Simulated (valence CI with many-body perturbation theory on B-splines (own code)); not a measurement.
# E1 line list for No LXXXVIII

Level of theory: configuration interaction combined with many-body perturbation theory (CI+MBPT): five valence electrons over a frozen Dirac-Fock core [Ne], radial functions for each j: 9 s, 9 p, 8 d, 6 f, 3 g, 1 h, with the one-electron correlation potential Σ1 (screened to all orders), the two-electron term Σ2, the three-electron term Σ3, Breit, model QED; selected single and double excitations, second order for the rest (own B-spline code, finite nucleus).

No measured spectrum was set against this ion. As an estimate, large intervals hold to a few tenths of a per cent, small ones and those within an open d or f shell to about a per cent. Among the levels kept, up to 620 cm⁻¹ of a level comes from second order outside the variational space, and about a tenth of that is noise between levels of different J, which matters for small intervals.

Lines 1 to 50 of 223 in falling wavelength, among levels below 2946.0 eV, chosen from the strongest by gf and those to the six lowest levels. Wavelengths and rates use the calculated energies. Electric multipoles are in the length gauge, E1 and E2 with the static RPA response of the core. Weak lines are less certain than strong ones. Lines between different terms over intervals too small for the method are left out, as are lines whose strength nearly cancels. The highest levels of a list are the least certain.

Levels are named by their leading jj configuration (3d3/2^4 stands for four electrons in 3d with j = 3/2), which in mixed levels can hold well under half, so a name can repeat and another be missing. Letters in brackets count levels of one name in rising energy.

| λ vac (nm) | Upper | Lower | A (s⁻¹) | S (a.u.) with core polarisation | S without |
| --- | --- | --- | --- | --- | --- |
| 6.061 | (3s 3p1/2^2 3p3/2 3d3/2) J=5/2 [a] | (3s^2 3p1/2 3p3/2 3d3/2) J=3/2 [c] | 3.46e+09 | 2.28e-03 | 2.31e-03 |
| 5.514 | (3s 3p1/2^2 3d3/2^2) J=5/2 | (3s^2 3p1/2 3d3/2^2) J=3/2 | 1.34e+10 | 6.63e-03 | 6.72e-03 |
| 5.083 | (3s 3p1/2^2 3p3/2 3d3/2) J=3/2 [b] | (3s^2 3p1/2 3p3/2 3d3/2) J=3/2 [c] | 7.62e+09 | 1.98e-03 | 2.00e-03 |
| 4.916 | (3s 3p1/2^2 3p3/2 3d3/2) J=7/2 | (3s^2 3p1/2 3p3/2 3d3/2) J=5/2 [b] | 2.11e+10 | 9.92e-03 | 1.00e-02 |
| 4.634 | (3s 3p1/2^2 3d3/2^2) J=1/2 | (3s^2 3p1/2 3d3/2^2) J=1/2 | 4.85e+10 | 4.76e-03 | 4.82e-03 |
| 4.570 | (3s 3p1/2^2 3p3/2 3d3/2) J=1/2 [b] | (3s^2 3p1/2 3p3/2 3d3/2) J=1/2 [b] | 1.97e+10 | 1.86e-03 | 1.88e-03 |
| 4.393 | (3s 3p1/2^2 3p3/2 3d5/2) J=9/2 | (3s^2 3p1/2 3p3/2 3d5/2) J=9/2 | 2.91e+10 | 1.22e-02 | 1.23e-02 |
| 4.392 | (3s 3p1/2^2 3p3/2 3d5/2) J=7/2 [a] | (3s^2 3p1/2 3p3/2 3d5/2) J=7/2 [b] | 1.85e+10 | 6.17e-03 | 6.25e-03 |
| 4.350 | (3s 3p1/2^2 3p3/2^2) J=5/2 | (3s^2 3p1/2 3p3/2^2) J=5/2 | 2.43e+10 | 5.92e-03 | 6.00e-03 |
| 4.305 | (3s 3p1/2^2 3p3/2 3d3/2) J=5/2 [b] | (3s^2 3p1/2 3p3/2 3d3/2) J=3/2 [c] | 8.96e+09 | 2.12e-03 | 2.14e-03 |
| 4.297 | (3s 3p1/2^2 3p3/2 3d5/2) J=7/2 [a] | (3s^2 3p1/2 3p3/2 3d5/2) J=5/2 [b] | 2.91e+10 | 9.11e-03 | 9.22e-03 |
| 4.261 | (3s^2 3p1/2 3p3/2 3d3/2) J=3/2 [a] | (3s^2 3p1/2 3p3/2^2) J=1/2 | 4.24e+08 | 6.48e-05 | 6.54e-05 |
| 4.227 | (3s 3p1/2^2 3d3/2^2) J=5/2 | (3s 3p1/2^2 3p3/2 3d3/2) J=5/2 [b] | 2.79e+10 | 6.23e-03 | 6.30e-03 |
| 4.218 | (3s 3p1/2^2 3p3/2 3d3/2) J=3/2 [a] | (3s^2 3p1/2 3p3/2 3d3/2) J=3/2 [b] | 1.07e+10 | 1.58e-03 | 1.60e-03 |
| 4.182 | (3s 3p1/2^2 3p3/2 3d3/2) J=3/2 [a] | (3s^2 3p1/2 3p3/2 3d3/2) J=1/2 [a] | 1.33e+10 | 1.92e-03 | 1.95e-03 |
| 4.145 | (3s 3p1/2^2 3p3/2 3d3/2) J=1/2 [a] | (3s^2 3p1/2 3p3/2 3d3/2) J=3/2 [b] | 3.46e+10 | 2.43e-03 | 2.46e-03 |
| 4.136 | (3s 3p1/2^2 3p3/2 3d5/2) J=9/2 | (3s^2 3p1/2 3p3/2 3d5/2) J=7/2 [a] | 6.33e+10 | 2.21e-02 | 2.24e-02 |
| 4.125 | (3s 3p1/2^2 3p3/2^2) J=5/2 | (3s^2 3p1/2 3p3/2^2) J=3/2 | 4.43e+10 | 9.22e-03 | 9.33e-03 |
| 4.118 | (3s 3p1/2^2 3p3/2 3d5/2) J=5/2 | (3s^2 3p1/2 3p3/2 3d5/2) J=5/2 [a] | 4.17e+10 | 8.63e-03 | 8.73e-03 |
| 4.117 | (3s 3p1/2^2 3p3/2 3d5/2) J=7/2 [b] | (3s^2 3p1/2 3p3/2 3d5/2) J=7/2 [b] | 6.82e+09 | 1.88e-03 | 1.90e-03 |
| 4.097 | (3s 3p1/2^2 3p3/2 3d3/2) J=5/2 [a] | (3s^2 3p1/2 3p3/2 3d3/2) J=5/2 [a] | 4.08e+10 | 8.31e-03 | 8.41e-03 |
| 4.091 | (3s 3p1/2^2 3p3/2^2) J=1/2 | (3s^2 3p1/2 3p3/2^2) J=1/2 | 4.26e+10 | 2.88e-03 | 2.92e-03 |
| 4.088 | (3s 3p1/2^2 3p3/2 3d3/2) J=7/2 | (3s^2 3p1/2 3p3/2 3d3/2) J=7/2 | 4.24e+10 | 1.14e-02 | 1.16e-02 |
| 4.065 | (3s 3p1/2^2 3p3/2 3d3/2) J=3/2 [a] | (3s^2 3p1/2 3p3/2 3d3/2) J=5/2 [a] | 3.38e+10 | 4.49e-03 | 4.54e-03 |
| 4.048 | (3s 3p1/2^2 3p3/2 3d5/2) J=5/2 | (3s^2 3p1/2 3p3/2 3d5/2) J=3/2 [a] | 5.94e+10 | 1.17e-02 | 1.18e-02 |
| 4.034 | (3s 3p1/2^2 3p3/2 3d5/2) J=7/2 [b] | (3s^2 3p1/2 3p3/2 3d5/2) J=5/2 [b] | 2.00e+10 | 5.19e-03 | 5.25e-03 |
| 4.021 | (3s 3p1/2^2 3p3/2 3d5/2) J=3/2 [b] | (3s^2 3p1/2 3p3/2 3d5/2) J=1/2 | 4.94e+10 | 6.34e-03 | 6.41e-03 |
| 4.018 | (3s 3p1/2^2 3p3/2 3d5/2) J=1/2 | (3s^2 3p1/2 3p3/2 3d5/2) J=3/2 [b] | 6.55e+10 | 4.19e-03 | 4.24e-03 |
| 4.002 | (3s 3p1/2^2 3p3/2 3d3/2) J=1/2 [a] | (3s 3p1/2^2 3p3/2^2) J=1/2 | 5.04e+10 | 3.19e-03 | 3.23e-03 |
| 3.985 | (3s^2 3p1/2 3p3/2 3d3/2) J=1/2 [a] | (3s^2 3p1/2 3p3/2^2) J=1/2 | 5.55e+10 | 3.46e-03 | 3.50e-03 |
| 3.975 | (3s 3p1/2^2 3p3/2 3d5/2) J=3/2 [b] | (3s^2 3p1/2 3p3/2 3d5/2) J=3/2 [b] | 6.54e+10 | 8.11e-03 | 8.21e-03 |
| 3.952 | (3s^2 3p1/2 3p3/2 3d3/2) J=3/2 [b] | (3s^2 3p1/2 3p3/2^2) J=1/2 | 7.25e+09 | 8.84e-04 | 8.92e-04 |
| 3.945 | (3s 3p1/2^2 3p3/2 3d3/2) J=5/2 [a] | (3s^2 3p1/2 3p3/2 3d3/2) J=3/2 [a] | 3.74e+10 | 6.80e-03 | 6.88e-03 |
| 3.934 | (3s^2 3p1/2 3p3/2 3d3/2) J=3/2 [a] | (3s^2 3p1/2 3p3/2^2) J=5/2 | 3.65e+10 | 4.39e-03 | 4.44e-03 |
| 3.932 | (3s^2 3p1/2 3d3/2 3d5/2) J=5/2 [a] | (3s^2 3p1/2 3p3/2 3d5/2) J=7/2 [b] | 2.17e+10 | 3.91e-03 | 3.96e-03 |
| 3.915 | (3s 3p1/2^2 3p3/2 3d3/2) J=3/2 [a] | (3s^2 3p1/2 3p3/2 3d3/2) J=3/2 [a] | 2.87e+10 | 3.40e-03 | 3.44e-03 |
| 3.903 | (3s^2 3p1/2 3d3/2 3d5/2) J=7/2 [a] | (3s^2 3p1/2 3p3/2 3d5/2) J=7/2 [b] | 1.86e+10 | 4.37e-03 | 4.42e-03 |
| 3.898 | (3s 3p1/2^2 3p3/2 3d5/2) J=3/2 [a] | (3s^2 3p1/2 3p3/2 3d5/2) J=5/2 [a] | 7.58e+10 | 8.86e-03 | 8.96e-03 |
| 3.896 | (3s 3p1/2^2 3p3/2 3d3/2) J=5/2 [b] | (3s^2 3p1/2 3p3/2 3d3/2) J=5/2 [b] | 3.68e+10 | 6.43e-03 | 6.51e-03 |
| 3.892 | (3s 3p1/2^2 3d3/2^2) J=3/2 | (3s^2 3p1/2 3d3/2^2) J=5/2 | 1.09e+11 | 1.26e-02 | 1.28e-02 |
| 3.875 | (3s 3p1/2^2 3p3/2 3d3/2) J=7/2 | (3s^2 3p1/2 3p3/2 3d3/2) J=5/2 [a] | 1.28e+10 | 2.94e-03 | 2.98e-03 |
| 3.875 | (3s 3p1/2^2 3p3/2 3d5/2) J=7/2 [a] | (3s^2 3p1/2 3p3/2 3d5/2) J=9/2 | 2.12e+10 | 4.86e-03 | 4.92e-03 |
| 3.856 | (3s^2 3p1/2 3d3/2 3d5/2) J=5/2 [a] | (3s^2 3p1/2 3p3/2 3d5/2) J=5/2 [b] | 2.89e+10 | 4.91e-03 | 4.97e-03 |
| 3.835 | (3s 3p1/2^2 3p3/2 3d5/2) J=3/2 [a] | (3s^2 3p1/2 3p3/2 3d5/2) J=3/2 [a] | 2.14e+10 | 2.38e-03 | 2.41e-03 |
| 3.828 | (3s^2 3p1/2 3d3/2 3d5/2) J=7/2 [a] | (3s^2 3p1/2 3p3/2 3d5/2) J=5/2 [b] | 1.27e+10 | 2.82e-03 | 2.85e-03 |
| 3.822 | (3s^2 3p1/2 3d3/2 3d5/2) J=1/2 | (3s^2 3p1/2 3p3/2 3d5/2) J=3/2 [b] | 2.71e+10 | 1.49e-03 | 1.51e-03 |
| 3.793 | (3s^2 3p1/2 3p3/2 3d3/2) J=5/2 [a] | (3s^2 3p1/2 3p3/2^2) J=5/2 | 2.19e+10 | 3.53e-03 | 3.57e-03 |
| 3.778 | (3s^2 3p1/2 3d3/2^2) J=5/2 | (3s^2 3p1/2 3p3/2 3d3/2) J=7/2 | 8.32e+10 | 1.33e-02 | 1.34e-02 |
| 3.773 | (3s^2 3p1/2 3d3/2 3d5/2) J=5/2 [b] | (3s^2 3p1/2 3p3/2 3d5/2) J=7/2 [b] | 7.96e+10 | 1.27e-02 | 1.28e-02 |
| 3.749 | (3s^2 3p1/2 3p3/2 3d3/2) J=3/2 [a] | (3s^2 3p1/2 3p3/2^2) J=3/2 | 3.93e+10 | 4.09e-03 | 4.14e-03 |

The calculation behind this took 2.7 min on one thread of Intel Xeon 6975P-C (Granite Rapids). The host was shared, so the time is rough.
